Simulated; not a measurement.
CuCp(PH3) (C5H8CuP). Charge 0, multiplicity 1. Geometry r2SCAN-D4/def2-SVP, basis def2-TZVP.

```tsv
run	HOMO (eV)	LUMO (eV)
A	-5.71	0.01
B	-7.84	1.67
C	-5.24	-0.31
D	-8.16	1.84
E	-4.86	-0.61
F	-4.75	-0.83
```

LC-ωPBE has ω = 0.4 bohr⁻¹.

Q: The runs used LC-ωPBE, PBE, PBE0, r2SCAN, r2SCANh, ωB97X-V. Estimate which is which.

A: A PBE0 (25 % exact exchange); B ωB97X-V (range-separated); C r2SCANh (10 % exact exchange); D LC-ωPBE (range-separated); E r2SCAN (0 % exact exchange); F PBE (0 % exact exchange). Exact exchange lowers occupied and raises empty levels; among semilocal functionals meta-GGAs tend to open the gap a little, and such runs are hard to tell apart. The gap grows from 3.92 eV (PBE) to 10.00 eV (LC-ωPBE).

Run times: 6 timed runs behind this needed 6 to 9 s of wall time each (median 7.5 s), on one NVIDIA H100 GPU, with 2 threads of AMD EPYC 7R13. Shared hosts and GPUs; development build.
